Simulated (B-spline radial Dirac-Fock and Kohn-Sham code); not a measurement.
# Magnetic form factor of the 3d shell of Db⁸²⁺

System: Db⁸²⁺, 1s2 2s2 2p6 3s2 3p6 3d5 (predicted ground configuration).

The computed values come from a B-spline atomic structure program: Dirac-Fock orbitals of the configuration average with a finite nucleus. ⟨j_K⟩ is the integral of the 3d radial density with the spherical Bessel function j_K(4πsr), s = sin θ/λ.

```tsv
s (Å⁻¹)	⟨j0⟩	⟨j2⟩	⟨j4⟩
0	1.0000	0.0000	0.0000
0.07	0.9995	0.0002	0.0000
0.09	0.9992	0.0003	0.0000
0.11	0.9987	0.0005	0.0000
0.13	0.9982	0.0007	0.0000
0.16	0.9973	0.0011	0.0000
0.2	0.9959	0.0017	0.0000
0.24	0.9940	0.0024	0.0000
0.3	0.9907	0.0037	0.0000
0.37	0.9859	0.0056	0.0000
0.46	0.9783	0.0087	0.0000
0.56	0.9680	0.0127	0.0001
0.69	0.9518	0.0191	0.0002
0.85	0.9277	0.0285	0.0003
1.05	0.8918	0.0422	0.0008
1.29	0.8413	0.0611	0.0017
1.59	0.7690	0.0872	0.0037
```

Radial moments of the shell: ⟨r²⟩ = 0.01409, ⟨r⁴⟩ = 0.0003329, ⟨r⁶⟩ = 1.184e-05 in powers of bohr.
